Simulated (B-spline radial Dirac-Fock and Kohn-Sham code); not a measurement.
# Fm⁹⁷⁺: scattering cross sections and density moments

System: Fm⁹⁷⁺, [He] 2s1.

Method: Dirac-Fock orbitals of the configuration average with a finite nucleus. Computed with a radial finite-basis atomic code.

| Item | Value |
| --- | --- |
| Sum of ⟨r⟩ | 0.07155 bohr |
| Sum of ⟨r²⟩ | 0.003161 bohr² |
| Sum of ⟨1/r⟩ | 326.42 per bohr |
| Langevin diamagnetic susceptibility | -0.00250 × 10⁻⁶ cm³/mol |
| Lamb shielding (α²/3)Σ⟨1/r⟩ | 5794 ppm |

Coherent scattering is the Thomson cross section weighted by f₀², without anomalous dispersion; incoherent scattering is Klein-Nishina weighted by S. The Lamb formula is the non-relativistic shielding expression. Electron correlation is left out. A dash stands where the photon energy is too low for the impulse approximation behind that column.

```
hν (keV)  coherent (b)  incoherent (b)  incoherent per electron (b)
       2         5.986               –                            –
       5         5.980               –                            –
  8.0478         5.968               –                            –
 17.4793         5.897               –                            –
      30         5.729               –                            –
     100         4.135               –                            –
     200         2.557               –                            –
     500        0.9450          0.6000                        0.200
```
